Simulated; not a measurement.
All-electron atom: Db+ in [Rn] 5f14 6d2 7s2 (the NIST ground configuration). Method: scalar-relativistic Kohn-Sham, BP86, spin-polarised, spherical densities, point nucleus; open shells are filled with parallel spins first (spin-orbit coupling, left out, can overturn this in heavy ions); computed with a radial shooting solver on a logarithmic mesh with Libxc functionals.

Radial electron density D(r) = 4 pi r^2 rho(r):

r (bohr),D(r) (e/bohr),spin D(r)
0.0006567,29.80,-0.00000556
0.0007768,36.00,-0.00000677
0.0009116,42.91,-0.00000815
0.00107,50.88,-0.00000983
0.001255,59.98,-0.0000119
0.001485,70.73,-0.0000146
0.001743,82.06,-0.0000179
0.002045,94.27,-0.0000222
0.0024,107.1,-0.0000280
0.002839,120.6,-0.0000367
0.003332,133.0,-0.0000488
0.00391,144.0,-0.0000667
0.004588,152.8,-0.0000934
0.005428,158.6,-0.000136
0.006369,160.2,-0.000196
0.007474,157.9,-0.000282
0.008771,152.2,-0.000399
0.01038,144.4,-0.000554
0.01218,138.2,-0.000716
0.01429,136.6,-0.000838
0.01677,142.4,-0.000803
0.01968,156.8,-0.000391
0.02328,178.8,0.000854
0.02732,200.2,0.00337
0.03206,213.8,0.00784
0.03762,213.2,0.0148
0.0445,197.9,0.0247
0.05222,179.0,0.0352
0.06128,170.2,0.0435
0.07191,179.9,0.0450
0.08507,201.8,0.0349
0.09983,212.5,0.0147
0.1172,197.6,-0.00610
0.1375,165.0,-0.0117
0.1626,141.4,0.0104
0.1908,145.8,0.0476
0.224,160.4,0.0683
0.2628,154.7,0.0483
0.3109,119.0,0.00640
0.3648,80.87,0.00764
0.4282,62.29,0.0757
0.5024,61.13,0.149
0.5896,60.70,0.131
0.6975,51.91,0.0118
0.8185,39.64,-0.0624
0.9605,28.98,0.0456
1.127,20.94,0.353
1.333,14.24,0.755
1.565,9.172,1.04
1.836,5.603,1.11
2.155,3.459,0.995
2.549,2.202,0.743
2.991,1.434,0.476
3.51,0.8450,0.254
4.119,0.4153,0.109
4.873,0.1517,0.0346
5.719,0.04341,0.00865
6.711,0.009174,0.00162
7.875,0.001391,0.000226
9.316,0.0001253,0.0000202

D(r) has 5 maxima, at r = 0.00627, 0.0344, 0.0990, 0.237, 0.544 bohr, and minima at 0.0137, 0.0613, 0.171, 0.468 bohr, inside which lie 1.79, 10.64, 30.27, 63.20 electrons.

The calculation behind this took 0.44 s on one thread of Arm Neoverse V2. The host was shared, so the time is rough.
